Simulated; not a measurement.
Born–Oppenheimer molecular dynamics of CH$_{8}$AlClSi (12 atoms, charge 0, multiplicity 1). It starts from a rough guess of a transition structure, not a stationary point.

Level of theory: UKS LDA/6-31G.

```yaml
ensemble: NVE (velocity Verlet)
time_step: 0.5 fs
steps_asked: 150
starting_velocities_drawn_for: 600 K
seed: 960545
```

First frame:

```xyz
12
Properties=species:S:1:pos:R:3
Al -0.874 -0.548 0.124
H -1.600 1.309 -0.094
C 0.027 -0.958 1.833
Cl -2.325 -1.594 -0.806
H -0.764 1.077 -0.559
Si 0.842 0.789 -1.491
H 0.998 -1.422 1.630
H 0.235 -0.042 2.391
H -0.525 -1.637 2.493
H 1.615 1.899 -0.898
H 1.892 -0.200 -1.809
H 0.479 1.325 -2.816
```

(1) How far do the bonds stretch over the last three quarters of this one trajectory? (Pairs bonded in most of those frames.)

Answers

(1) 
```json
{"bond": "Al1–C3", "mean (Å)": "1.949", "spread (Å)": "0.035", "shortest": "1.91", "longest": "2.01"}
{"bond": "Al1–Cl4", "mean (Å)": "2.299", "spread (Å)": "0.170", "shortest": "2.02", "longest": "2.50"}
{"bond": "Al1–Si6", "mean (Å)": "2.424", "spread (Å)": "0.148", "shortest": "2.22", "longest": "2.65"}
{"bond": "H2–H5", "mean (Å)": "0.771", "spread (Å)": "0.028", "shortest": "0.73", "longest": "0.82"}
{"bond": "C3–H7", "mean (Å)": "1.114", "spread (Å)": "0.021", "shortest": "1.08", "longest": "1.15"}
{"bond": "C3–H8", "mean (Å)": "1.110", "spread (Å)": "0.018", "shortest": "1.08", "longest": "1.14"}
{"bond": "C3–H9", "mean (Å)": "1.108", "spread (Å)": "0.014", "shortest": "1.08", "longest": "1.14"}
{"bond": "Si6–H10", "mean (Å)": "1.530", "spread (Å)": "0.046", "shortest": "1.46", "longest": "1.60"}
{"bond": "Si6–H11", "mean (Å)": "1.539", "spread (Å)": "0.066", "shortest": "1.43", "longest": "1.63"}
{"bond": "Si6–H12", "mean (Å)": "1.526", "spread (Å)": "0.044", "shortest": "1.45", "longest": "1.59"}
```

Mean temperature of the second half: 1289 K. The conserved energy stayed within 0.15 meV per atom of its start (net change 0.044 meV per atom), so the integration is sound. The kinetic energy rose, since the run started high on the potential surface and went downhill. It ends in pieces (CH6AlClSi + H2), so much of that is their flight and rotation, not heat. A run of 0.075 ps of so small a system gives no equilibrium averages. The orbitals were unrestricted but ended closed-shell. Limits of this set-up: no polarisation functions.

Time of the run: 8 min on 1 thread of Arm Neoverse V1, on a shared host, peak memory 0.13 GiB.
